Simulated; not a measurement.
Reaction (formal exchange of groups at a B–O bond): `BOC#N` + `N[SiH2]P` → `B[SiH](N)P` + `N#CO`

Isolated molecules relaxed with PBE0-D4/def2-TZVP; ΔE leaves out vibrations. CCSD(T)/CBS adds triple-zeta CCSD(T) − MP2 to the extrapolated MP2 energy (def2 sets, frozen cores). This one scheme is used for every species. DFT in def2-TZVPP. One conformer a species, not always the lowest.

`BOC#N`:

```xyz
6

B    -0.812   -0.236   -0.529
O     0.548    0.003   -0.486
C     1.167    0.310    0.602
N     1.772    0.587    1.542
H    -1.444   -0.157    0.476
H    -1.232   -0.508   -1.605
```

`N[SiH2]P`:

```xyz
9

N     0.597    1.455   -0.034
Si   -0.380    0.128    0.451
P    -0.513   -1.312   -1.282
H     1.568    1.330   -0.266
H     0.429    2.370    0.352
H    -1.734    0.673    0.737
H     0.090   -0.585    1.676
H     0.863   -1.664   -1.178
H    -0.920   -2.396   -0.456
```

`B[SiH](N)P`:

```xyz
11

B    -0.336    0.759   -1.132
Si   -0.487   -0.520    0.314
N     0.216   -2.071    0.219
P     0.883    1.229    0.976
H    -1.124    1.647   -1.260
H     0.515    0.581   -1.958
H    -1.591   -0.539    1.300
H     0.397   -2.629    1.037
H     0.836   -2.303   -0.540
H    -0.194    2.043    1.411
H     0.883    1.803   -0.366
```

`N#CO`:

```xyz
4

N    -0.550   -0.557   -1.414
C    -0.049   -0.122   -0.472
O     0.567    0.384    0.543
H     0.032    0.295    1.343
```

```csv
level,ΔE (eV)
r2SCAN0-D4,1.28
SCS-MP2/def2-QZVPP,1.57
```

(1) What does CCSD(T)/CBS give? (An estimate is asked.)

Largest T1 diagnostic among the species: 0.016.

## Answers

(1) Computed: +1.40 eV. The listed levels differ from it by -0.12, 0.17 eV.

From r2SCAN to r2SCAN0 (25 % exact exchange), in def2-TZVPP and without D4, ΔE moves by +0.08 eV. Leaving LDA and LC-ωPBE aside and taking each functional with its dispersion term where it has one, the values, not all of them listed here, spread over 0.59 eV, from PBE-D4 to BHLYP-D4. LDA lies −0.18 eV from PBE without D4. In def2-TZVPP, CCSD(T) changes the Hartree–Fock value by −0.66 eV (the triples alone add −0.11 eV) and MP2 changes it by −0.67 eV.

CCSD(T)/CBS has its own doubt, a few kJ/mol and more with outer-core shells, so smaller differences from it don't rank the levels.

Wall times of runs on species here (4 to 11 atoms): LC-wPBE/def2-TZVPP single point (4 runs), 1.2 to 4.2 s each; PBE-D4/def2-TZVPP single point (4 runs), 1.5 to 4.1 s each; r2SCAN0-D4/def2-TZVPP single point (4 runs), 2.4 to 8 s each; MP2/def2-QZVPP single point (3 runs), 9 to 35 s each; PBE0-D4/def2-TZVP relaxation (4 runs), 15 to 61 s each; PBE0-D4/def2-TZVP vibrational analysis (4 runs), 22 s to 3.5 min each. They ran on 2 threads of various AMD EPYC and Arm Neoverse processors. The hosts were shared, and the program was a development build.
